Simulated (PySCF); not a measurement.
Isomers of C5H10O3.

All values: PBE0/def2-SVPD (PySCF) at GFN2-xTB geometries, gas phase, one conformer each. Core orbitals are frozen in the response; Δα² is half the sum of the squared differences of the principal polarisabilities.

Question: Rank by HOMO–LUMO gap, lowest first.
A. `[CH3:1][O:2][CH2:3][O:4][CH2:5][C:6]([CH3:7])=[O:8]` with C1–O2–C3–O4 -67°, O2–C3–O4–C5 -66°, C3–O4–C5–C6 172°, O4–C5–C6–C7 4°
B. `[CH3:1][O:2][C@@H:3]1[O:4][CH2:5][O:6][C@@H:7]1[CH3:8]` with C1–O2–C3–O4 -68°, O2–C3–O4–C5 -93°, C3–O4–C5–O6 -38°, O4–C5–O6–C7 35°, C5–O6–C7–C8 106°
C. `[CH3:1][O:2][CH2:3][CH2:4][C:5](=[O:6])[O:7][CH3:8]` with C1–O2–C3–C4 180°, O2–C3–C4–C5 180°, C3–C4–C5–O6 0°, C4–C5–O7–C8 180° (methyl 3-methoxypropionate)

Answer: A (6.68 eV), C (7.73 eV), B (8.23 eV).

Question: Rank by polarisability anisotropy Δα, lowest first.
A. `[CH3:1][O:2][CH2:3][CH2:4][C:5](=[O:6])[O:7][CH3:8]` with C1–O2–C3–C4 180°, O2–C3–C4–C5 180°, C3–C4–C5–O6 0°, C4–C5–O7–C8 180°
B. `[CH3:1][O:2][CH2:3][O:4][CH2:5][C:6]([CH3:7])=[O:8]` with C1–O2–C3–O4 -67°, O2–C3–O4–C5 -66°, C3–O4–C5–C6 172°, O4–C5–C6–C7 4°
C. `[CH3:1][O:2][C@@H:3]1[O:4][CH2:5][O:6][C@@H:7]1[CH3:8]` with C1–O2–C3–O4 -68°, O2–C3–O4–C5 -93°, C3–O4–C5–O6 -38°, O4–C5–O6–C7 35°, C5–O6–C7–C8 106°
D. `[CH3:1][O:2][CH2:3][CH:4]1[O:5][CH2:6][CH2:7][O:8]1` with C1–O2–C3–C4 72°, O2–C3–C4–O5 -85°, C3–C4–O5–C6 -110°, C4–O5–C6–C7 -27°, O5–C6–C7–O8 33°, C6–C7–O8–C4 -27°

Answer: C (1.69 Å³), B (2.46 Å³), D (2.76 Å³), A (4.74 Å³).

All values together:

```json
{"SMILES": "CO[C@@H]1OCO[C@@H]1C", "μ (D)": "1.44", "HOMO (eV)": "-7.60", "LUMO (eV)": "0.63", "α (Å³)": "10.51", "Δα (Å³)": "1.69"}
{"SMILES": "COCC1OCCO1", "μ (D)": "2.51", "HOMO (eV)": "-7.07", "LUMO (eV)": "0.67", "α (Å³)": "10.60", "Δα (Å³)": "2.76"}
{"SMILES": "COCCC(=O)OC", "μ (D)": "0.71", "HOMO (eV)": "-7.54", "LUMO (eV)": "0.19", "α (Å³)": "11.00", "Δα (Å³)": "4.74"}
{"SMILES": "COCOCC(C)=O", "μ (D)": "3.16", "HOMO (eV)": "-7.41", "LUMO (eV)": "-0.73", "α (Å³)": "10.94", "Δα (Å³)": "2.46"}
```

Conformers: `[CH3:1][O:2][C@@H:3]1[O:4][CH2:5][O:6][C@@H:7]1[CH3:8]` with C1–O2–C3–O4 -68°, O2–C3–O4–C5 -93°, C3–O4–C5–O6 -38°, O4–C5–O6–C7 35°, C5–O6–C7–C8 106°; `[CH3:1][O:2][CH2:3][CH:4]1[O:5][CH2:6][CH2:7][O:8]1` with C1–O2–C3–C4 72°, O2–C3–C4–O5 -85°, C3–C4–O5–C6 -110°, C4–O5–C6–C7 -27°, O5–C6–C7–O8 33°, C6–C7–O8–C4 -27°; `[CH3:1][O:2][CH2:3][CH2:4][C:5](=[O:6])[O:7][CH3:8]` with C1–O2–C3–C4 180°, O2–C3–C4–C5 180°, C3–C4–C5–O6 0°, C4–C5–O7–C8 180°; `[CH3:1][O:2][CH2:3][O:4][CH2:5][C:6]([CH3:7])=[O:8]` with C1–O2–C3–O4 -67°, O2–C3–O4–C5 -66°, C3–O4–C5–C6 172°, O4–C5–C6–C7 4°.

Timing: 4 timed runs behind this (TDDFT PBE0/def2-SVPD; inputs of 18 atoms) took 53 to 78 s of wall time each, on one thread of various Arm Neoverse and Intel Xeon processors. The hosts were shared with other jobs, which can slow a run.
